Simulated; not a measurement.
Gas-phase electronic energies from the program, PBE0-D4/def2-TZVP geometries. CCSD(T)/CBS is the MP2 limit (def2-TZVPP, def2-QZVPP) plus CCSD(T) − MP2 in def2-TZVPP, frozen cores. DFT in def2-TZVPP. B3LYP here is the variant with VWN-RPA as its local correlation; programs differ in this. One conformer a species, not always the lowest.

Consider the formal exchange of groups at the Si–C bond: `CSC(O)[SiH3]` + `O[SiH2][SiH2]S` → `O[SiH2][SiH]([SiH3])S` + `CSCO`.

| level | ΔE (kJ/mol) | difference from CCSD(T)/CBS |
| --- | --- | --- |
| PBE-D4 | -44.6 | -9.1 |
| B3LYP-D4 | -37.9 | -2.4 |
| ωB97X-V | -37.1 | -1.6 |
| ωB97M-V | -31.3 | 4.2 |
| r2SCAN | -39.6 | -4.1 |
| PBE0 | -45.1 | -9.6 |
| B3LYP | -37.8 | -2.3 |
| HF/def2-TZVPP | -36.8 | -1.3 |
| MP2/def2-TZVPP | -32.4 | 3.1 |
| SCS-MP2/def2-TZVPP | -31.3 | 4.2 |
| CCSD(T)/def2-TZVPP | -36.3 | -0.8 |
| HF/def2-QZVPP | -35.8 | -0.3 |
| SCS-MP2/def2-QZVPP | -30.7 | 4.8 |
| HF/CBS(def2) | -35.7 | -0.2 |
| MP2/CBS(def2) | -31.6 | 3.9 |
| CCSD/CBS(def2) | -35.8 | -0.3 |
| CCSD(T)/CBS | -35.5 | 0 |

Largest T1 diagnostic among the species: 0.013.

CCSD(T)/CBS has its own doubt, a few kJ/mol and more with outer-core shells, so smaller differences from it don't rank the levels.

Wall-clock times of runs on species here (10 to 13 atoms): PBE-D4/def2-TZVPP single point (4 runs), 2.6 to 4.1 s each; CCSD(T)/def2-TZVPP single point (4 runs), 92 s to 16 min each. They ran on 2 to 4 threads of various AMD EPYC and Arm Neoverse processors. The hosts were shared, so the times are rough. The program was a development build.
